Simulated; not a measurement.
All-electron atom: No3+ in [Rn] 5f13 (the NIST ground configuration). Calculated with a radial shooting solver on a logarithmic mesh with Libxc functionals: Dirac Kohn-Sham, BP86, spin-unpolarised, spherical densities, point nucleus; open shells fill j = l - 1/2 first.

Spin-orbit splittings of the eigenvalues, e(l+1/2) - e(l-1/2), with zeta = 2 splitting/(2l+1) and mean radii in bohr:

shell  occ.  splitting (eV)  zeta (eV)  <r> j=l-1/2  <r> j=l+1/2
2p        6            6502       4335      0.03802      0.04974
3p        6            1538       1026       0.1168       0.1377
3d       10           290.0      116.0       0.1180       0.1240
4p        6           421.3      280.9       0.2665       0.3060
4d       10           73.68      29.47       0.2991       0.3103
4f       14           20.71      5.917       0.2921       0.2974
5p        6           111.1      74.04       0.5608       0.6434
5d       10               ?          ?       0.6997       0.7276
5f       13           2.462     0.7034       0.9941        1.026
6p        6           17.70      11.80        1.320        1.578

Estimate the 5d splitting.

Answer. 16.28 eV (zeta = 6.511 eV).

The calculation behind this took 0.23 s (wall time) on one thread (processor not recorded).
